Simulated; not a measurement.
Starting geometry of a relaxation: FH5O2Si2 (intended: SMILES O[Si](O)(F)[SiH3]), positions of O3 and Si5 exchanged.

```xyz
10

O     -1.3095    -1.0544     1.1520
Si    -0.7641    -0.3500    -0.3157
O      1.4347     0.0304    -0.1938
F     -1.0750    -1.4070    -1.5919
Si    -1.5909     1.1298    -0.5884
H     -1.0843    -0.3893     1.8504
H     -1.3533     1.6985     0.1868
H      1.8972     0.6298    -1.4542
H      2.1381    -1.2401     0.0358
H      1.7071     0.9522     0.9189
```
Charge 0, spin multiplicity 1.

The numbers are results of PBE0/def2-TZVP, restricted, not measurements.

After 50 energy evaluations the energy has fallen by 425.5 kcal/mol and it rearranges. Against the start: Newly counted as bonds: Si2–O3 (2.23 → 1.96 Å), O3–H9 (1.47 → 0.97 Å), O3–H10 (1.47 → 0.98 Å), Si5–H8 (3.63 → 1.55 Å). The end point (C1): minimum.

Final geometry:
Bond lengths (Å): O1–Si2 1.631, O1–H6 0.959, Si2–O3 1.956, Si2–F4 1.604, Si2–Si5 2.293, O3–H9 0.969, O3–H10 0.976, Si5–H7 1.544, Si5–H8 1.548; angles (°): Si2–O1–H6 116.0, O1–Si2–O3 99.8, O1–Si2–F4 101.9, O1–Si2–Si5 126.4, O3–Si2–F4 91.0, O3–Si2–Si5 102.8, F4–Si2–Si5 125.3, Si2–O3–H9 113.6, Si2–O3–H10 100.7, H9–O3–H10 109.0, Si2–Si5–H7 79.1, Si2–Si5–H8 82.7, H7–Si5–H8 91.5.

Another start of this set ends 59.3 kcal/mol lower at this level (the intended structure, SMILES O[Si](O)(F)[SiH3]; C1). Bonds are judged by distance (1.2 times the sum of covalent radii, 1.32 for bridging hydrogen, 1.5 where pieces are held stiffly; atoms across a flat four-ring of two O, N, S or halogen bridges, and doubly bridged s-block atoms, are not joined).
